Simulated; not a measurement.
`C[SiH2]C(=O)O` + `FBF` → `C[SiH2]B(F)F` + `O=CO`  (formal exchange of groups at the Si–C bond)

Isolated molecules relaxed with PBE0-D4/def2-TZVP; ΔE leaves out vibrations. CCSD(T)/CBS adds triple-zeta CCSD(T) − MP2 to the extrapolated MP2 energy (def2 sets, frozen cores). This one scheme is used for every species. DFT in def2-TZVPP. One conformer a species, not always the lowest.

`C[SiH2]C(=O)O`:

Z-matrix (Å, degrees):
```
C
Si 1 1.858
H 1 1.092 2 111.0
H 1 1.092 2 110.3 3 -120.4
H 1 1.092 2 110.3 3 120.4
C 2 1.926 1 107.6 3 179.9
H 2 1.486 1 112.7 3 -61.8
H 2 1.486 1 112.6 3 61.7
O 6 1.346 2 113.8 1 179.6
O 6 1.204 2 124.0 1 -0.4
H 9 0.971 6 107.1 2 180.0
```

`FBF`:

Z-matrix (Å, degrees):
```
B
F 1 1.313
F 1 1.313 2 118.1
H 1 1.191 2 121.0 3 180.0
```

`C[SiH2]B(F)F`:

Z-matrix (Å, degrees):
```
C
Si 1 1.871
H 1 1.092 2 110.9
H 1 1.092 2 110.7 3 -120.2
H 1 1.092 2 110.7 3 120.2
B 2 2.036 1 112.0 3 179.9
H 2 1.490 1 111.0 3 -59.7
H 2 1.490 1 111.0 3 59.6
F 6 1.321 2 121.9 1 179.9
F 6 1.322 2 122.3 1 -0.1
```

`O=CO`:

```xyz
5

O    -1.079    0.755    0.224
C     0.046    0.355    0.214
O     0.455   -0.778   -0.360
H     0.902    0.866    0.678
H    -0.325   -1.198   -0.756
```

| level | ΔE (eV) |
| --- | --- |
| ωB97X-V | 0.14 |
| ωB97M-V | 0.19 |
| PBE0 | 0.08 |
| MP2/def2-QZVPP | 0.23 |

(1) What does CCSD(T)/CBS give? (Estimate.)

Largest T1 diagnostic among the species: 0.016.

Results:

(1) The program gave: +0.19 eV. The listed levels differ from it by -0.05, 0.00, -0.11, 0.04 eV.

CCSD(T)/CBS has its own doubt, a few kJ/mol and more with outer-core shells, so smaller differences from it don't rank the levels.

Wall times of runs on species here (4 to 11 atoms): PBE0-D4/def2-TZVPP single point (4 runs), 0.6 to 2.6 s each on 2 to 4 threads; wB97M-V/def2-TZVPP single point (4 runs), 2.9 to 11 s each on 2 to 4 threads; PBE0-D4/def2-TZVP relaxation (4 runs), 5.5 to 34 s each on 2 to 4 threads; CCSD(T)/def2-QZVPP single point (2 runs), 46 s to 8 min each on 2 threads. They ran on various AMD EPYC and Arm Neoverse processors (where recorded). Some hosts were shared, so the times are rough. The program was a development build.
